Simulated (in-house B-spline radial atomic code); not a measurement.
Ra²⁺. Computed with a B-spline radial atomic code. Model: non-relativistic spherical atom: semilocal Troullier-Martins pseudo-atom, one channel per l, against all electrons, high spin, G0W0 and RPA with empty states to l = 8, local potential for every l without a channel, a model core (radius 0 = none) keeps its share of the functional.

The core holds an angular momentum without a channel of its own, so the local potential lets valence electrons into it.

Without relativity these are model numbers for so heavy an element.

What the tables leave out is listed at the end.

The pseudopotential gives back the lowest level of each angular momentum of its own functional in the configuration it was made in; a second state of the same l is only approximately right. Exact exchange, RPA and GW see the smooth pseudo-orbitals and miss the exchange with the core, for which the functional's share stands in. The column with an uncorrelated core keeps all orbitals and exact exchange, and so separates missing core correlation from pseudisation. Only the three outermost levels and the lowest empty one were computed. RPA here is direct RPA, with no exchange kernel, and its energies carry an (l + 1/2)⁻⁴ tail. A hybrid on a potential with a model core restores only its own semilocal share of the core's exchange.

Command:
```bash
python run_psgw.py task.json out
```
Settings (lengths in bohr, energies in hartree):
```
Z                      88
electrons              86
configuration          [Xe] 4f14 5d10 6s2 6p6
generated_in           [Rn] 7s2
functional             pbe,pbe
core_shells            12
radius_factor          1.3
core_correction        True
```

Cost of the run: 44 s on 1 thread of Arm Neoverse N1, with other jobs on the host.

Given: made with PBE; model core radius 0.743 bohr; local radius 1.346 bohr; mean-field start PBE.

Valence shells of the generating configuration: 5d, 6s, 6p, 7s.

Channel: s 2.237, p 2.482, d 1.146 (radii in bohr).

Computed: largest level miss in the spin-unpolarised generating configuration 0.077 eV; valence RPA correlation energy all-electron orbitals -1.0607 hartree; all-electron RPA polarisability, core included 13.183 bohr³; pseudo-atom RPA polarisability 13.045 bohr³.

| level | occupied | mean-field all-electron (eV) | mean-field pseudo minus all (eV) | G0W0 all-electron (eV) | G0W0 uncorrelated core minus all (eV) | G0W0 pseudo minus all (eV) | exchange self-energy all-electron (eV) | exchange self-energy pseudo (eV) |
| --- | --- | --- | --- | --- | --- | --- | --- | --- |
| 6p | 1 | -28.3 | -0.178 | -33.346 | 0.077 | -1.02 | -21.658 | -20.246 |
| 6d (empty) | 0 | -12.738 | -0.189 | -9.7695 | 0.049 | 0.152 | -5.6583 | -4.027 |

**Question.** What is the valence RPA correlation energy pseudo?

**Answer.** -1.3436 hartree.

Given: mean-field start PBE0.

Computed: valence RPA correlation energy pseudo -1.2795 hartree; all-electron RPA polarisability, core included 12.108 bohr³; pseudo-atom RPA polarisability 11.588 bohr³.

```csv
level,occupied,mean-field all-electron (eV),mean-field pseudo minus all (eV),G0W0 all-electron (eV),G0W0 uncorrelated core minus all (eV),G0W0 pseudo minus all (eV),exchange self-energy all-electron (eV),exchange self-energy pseudo (eV)
6p,1,-29.769,-0.401,-33.501,0.078,-0.949,-21.612,-20.548
6d (empty),0,-11.79,0.13,-9.6739,0.046,0.313,-5.3714,-3.6948
```

**Question.** What is the valence RPA correlation energy all-electron orbitals?

**Answer.** -1.0061 hartree.

Among the listed levels the largest G0W0 shift of the pseudo-atom is -1.02 eV, for 6p on the PBE start, while leaving the core uncorrelated moves that level by +0.08 eV. So pseudisation and the lost core exchange, not the missing core correlation, make the error. Not in the tables (levels of low weight, unsolved or above zero; the highest and the empty levels are kept at any weight): on PBE the G0W0 levels 6s (pseudo minus all -0.66 eV, weights 0.47 and 0.54), 5d (pseudo minus all +4.28 eV, weights 0.83 and 0.70); on PBE0 the G0W0 levels 6s (pseudo minus all -0.99 eV, weights 0.71 and 0.72), 5d (pseudo minus all +6.11 eV, weights 0.67 and 0.87); no Hartree-Fock pseudo-atom is run with a model core.
